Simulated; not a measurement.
Reactions of F₃H₂HfN (`[NH2][Hf]([F])([F])[F]`).

Calculated with an electronic-structure code (gas phase, PBE0-D4/def2-TZVP geometries, no zero-point term in ΔE). CBS: MP2 limit from def2 TZ/QZ plus the TZ coupled-cluster correction, frozen cores. This one scheme is used for every species. Functionals use def2-TZVPP. Elements past krypton have def2 core potentials. For Br, Hf, Se outer-core shells are correlated without core-valence functions, which leaves a few kJ/mol of doubt a bond. Scalar relativity is left out up to krypton. One conformer a species, not always the lowest.

```
                                                                       reaction  B2PLYP (eV)  PBE0-D4 (eV)  LDA (SPW92) (eV)
               `[NH2][Hf]([F])([F])[F]` + H₂Se → `[F][Hf]([F])([F])[SeH]` + NH₃        -0.31         -0.36             -0.30
`[NH2][Hf]([F])([F])[F]` + `OCC(F)(F)F` → `FC(F)(F)C[O][Hf]([F])([F])[F]` + NH₃        -0.77         -0.73             -0.70
                 `[NH2][Hf]([F])([F])[F]` + H₂S → `[F][Hf]([F])([F])[SH]` + NH₃        -0.24         -0.30             -0.26
                 `[NH2][Hf]([F])([F])[F]` + HBr → `[F][Hf]([F])([F])[Br]` + NH₃        -0.98         -1.00             -0.90
```

(1) Give the CCSD(T)/CBS values in the same order. (Best estimate.)

Largest T1 diagnostic: 0.016, for `[F][Hf]([F])([F])[SH]`.

Results:

(1) The program gave: -0.35, -0.76, -0.26, -0.99 eV.

Wall times of runs on species here: PBE0-D4/def2-TZVP vibrational analysis (10 runs), 2.9 s to 2.6 min each. They ran on 2 to 4 threads of various AMD EPYC and Arm Neoverse processors (where recorded), plus one NVIDIA H100 GPU for one of the runs. Some shared hosts and GPUs; development build.
